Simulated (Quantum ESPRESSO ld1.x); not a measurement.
Results of a calculation; reference values are marked as such.
Fm15+, configuration [Hg] 5f5. Code: ld1.x of Quantum ESPRESSO 7.5. Model: Dirac Kohn-Sham, PBEsol, spin-unpolarised, spherical densities, point nucleus; open shells are shared between the two j in proportion to 2j + 1.

Unscreened Slater integrals over Kohn-Sham orbitals (eV). Large and small components are both included.

integral,value
"F0(5f7/2,5f7/2)",28.552
"F2(5f7/2,5f7/2)",14.860
"F4(5f7/2,5f7/2)",10.011
"F6(5f7/2,5f7/2)",7.4767
"F0(5f7/2,5f5/2)",28.745
"F2(5f7/2,5f5/2)",14.948
"F4(5f7/2,5f5/2)",10.066
"G2(5f7/2,5f5/2)",14.917
"G4(5f7/2,5f5/2)",10.049
"G6(5f7/2,5f5/2)",7.5050
"F0(5f7/2,6s1/2)",24.634
"G3(5f7/2,6s1/2)",6.6541
"F0(5f7/2,5d5/2)",30.767
"F2(5f7/2,5d5/2)",15.795
"F4(5f7/2,5d5/2)",10.610
"G1(5f7/2,5d5/2)",19.543
"G3(5f7/2,5d5/2)",12.353
"G5(5f7/2,5d5/2)",8.9310
"F0(5f7/2,5d3/2)",31.146
"F2(5f7/2,5d3/2)",15.810
"G3(5f7/2,5d3/2)",12.202
"G5(5f7/2,5d3/2)",8.8168
"F0(5f5/2,5f5/2)",28.943
"F2(5f5/2,5f5/2)",15.044
"F4(5f5/2,5f5/2)",10.131
"F0(5f5/2,6s1/2)",24.739
"G3(5f5/2,6s1/2)",6.4844
"F0(5f5/2,5d5/2)",31.020
"F2(5f5/2,5d5/2)",15.975
"F4(5f5/2,5d5/2)",10.750
"G1(5f5/2,5d5/2)",19.801
"G3(5f5/2,5d5/2)",12.529
"G5(5f5/2,5d5/2)",9.0592
"F0(5f5/2,5d3/2)",31.412
"F2(5f5/2,5d3/2)",16.012
"G1(5f5/2,5d3/2)",19.730
"G3(5f5/2,5d3/2)",12.443
"F0(6s1/2,6s1/2)",22.491
"F0(6s1/2,5d5/2)",25.827
"G2(6s1/2,5d5/2)",4.8317
"F0(6s1/2,5d3/2)",26.018
"G2(6s1/2,5d3/2)",4.3378
"F0(5d5/2,5d5/2)",33.713
"F2(5d5/2,5d5/2)",17.901
"F4(5d5/2,5d5/2)",12.293
"F0(5d5/2,5d3/2)",34.240
"F2(5d5/2,5d3/2)",18.139
"G2(5d5/2,5d3/2)",18.059
"G4(5d5/2,5d3/2)",12.405
"F0(5d3/2,5d3/2)",34.803
"F2(5d3/2,5d3/2)",18.445

Cost: the calculation behind this took 0.97 s of wall time on one thread (processor not recorded).
